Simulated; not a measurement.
Total energies of (OMe)2Ti(OSiH2)2O (C₂H₁₀O₅Si₂Ti) from the program at PBE0-D4/def2-TZVP, gas phase (1 Eh = 27.2114 eV = 2625.5 kJ/mol). The reference geometry is relaxed at PBE-D4/def2-SVP.

```tsv
state	geometry	energy (Eh)
charge 0 singlet	reference	-1886.48539
charge 1 doublet	reference	-1886.12933
charge -1 doublet	reference	-1886.48589
free Ti atom (triplet)	–	-849.14317
free O atom (triplet)	–	-75.01860
free C atom (triplet)	–	-37.80537
free Si atom (triplet)	–	-289.24943
free H atom (doublet)	–	-0.50104
```

Question: Work out the vertical ionisation energy to the doublet.

Answer: E(charge 1 doublet) − E(charge 0 singlet) = -1886.12933 − (-1886.48539) = 0.35606 Eh = 9.69 eV. For comparison, −ε of the highest occupied level is 8.18 eV at this level, 1.51 eV less.

Question: Work out the vertical electron affinity, to the doublet.

Answer: E(charge 0 singlet) − E(charge -1 doublet) = -1886.48539 − (-1886.48589) = 0.00050 Eh = 0.01 eV; so near zero that its sign isn't settled. The basis lacks diffuse functions, which makes affinities too small.

Question: Give the fundamental gap IE − EA, the Mulliken electronegativity (IE + EA)/2 and the hardness (IE − EA)/2.

Answer: From the values in Eh: IE − EA = 0.35606 − 0.00050 = 0.35556 Eh = 9.68 eV; (IE + EA)/2 = 4.85 eV; (IE − EA)/2 = 4.84 eV. The HOMO–LUMO gap of the same run is 6.75 eV, 2.93 eV smaller than the fundamental gap.

Question: What is the binding energy per atom against free atoms?

Answer: Atoms: 1 × (-849.14317) + 5 × (-75.01860) + 2 × (-37.80537) + 2 × (-289.24943) + 10 × (-0.50104) = -1883.35617 Eh. Binding: -1883.35617 − (-1886.48539) = 3.12922 Eh = 85.15 eV, or 4.26 eV for each of 20 atoms (no zero-point energy, no counterpoise term).

At PBE0-D4/def2-TZVP the highest occupied level of the charge -1 doublet lies above zero (up to 1.64 eV). Energy differences put its binding near zero (0.01 eV; vertical, to the charge 0 singlet, at PBE0-D4/def2-TZVP), which leaves it undecided.

Cost: 3 timed runs behind this (PBE0-D4/def2-TZVP single point; inputs of 20 atoms) took 4.7 to 24 s of wall time each, on one NVIDIA H100 GPU, with 2 threads of AMD EPYC 7R13. Launch command: `dft run in.yaml --threads 2 --pin off --events-out ev --progress --plain --max-ram 22528MiB --backend cuda --devices 0, --max-vram 18GiB`. The hosts and some GPUs were shared, so the times are rough. The program was a development build.
